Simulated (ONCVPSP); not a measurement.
Pseudopotential generation for Lr (Z = 103): ONCV, LDA (Perdew-Wang 92), scalar-relativistic.

| Quantity | Value |
| --- | --- |
| Element | lawrencium (Lr) |
| Generator | ONCVPSP 4.0.1 |
| Type | optimised norm-conserving Vanderbilt (ONCV) |
| Functional | LDA (Perdew-Wang 92) |
| Relativity | scalar-relativistic |
| Frozen core | [Rn] 5f14 |
| Valence charge | 3 |
| Reference configuration | 6d1 7s2 |
| Partial waves | 7s: rc 2.95 bohr, ncon 3, nbas 7, qcut 2 1/bohr, 2 projectors, debl 2.8 Ha; p scattering state at 0.04 Ha: rc 2.75 bohr, ncon 4, nbas 7, qcut 3.6 1/bohr, 2 projectors, debl 3.9 Ha; 6d: rc 2.60 bohr, ncon 5, nbas 9, qcut 3.3 1/bohr, 2 projectors, debl 3.4 Ha |
| Local potential | polynomial inside 2.05 bohr (lpopt 5, dvloc0 6 Ha) |
| Core correction | none |

All-electron outer shells of the reference configuration (LDA (PZ), scalar-relativistic, ld1.x):

```
shell  level (eV)  outermost node (bohr)  outermost maximum (bohr)
   5f      -11.75                   0.35                      0.76
   7s       -5.38                   1.40                      2.87
   6d       -1.47                   0.86                      2.12
```

(1) Is a potential produced?

## Answers

(1) No. ONCVPSP 4.0.1 stopped with "optimize: ERROR ps0norm > uunorm, code will stop": the continuity conditions at rc already need more norm inside rc than the all-electron wave has, so norm conservation cannot be met. It happened in the p channel.

The ONCVPSP run behind this lasted 1.6 s of wall time on one thread (processor not recorded).
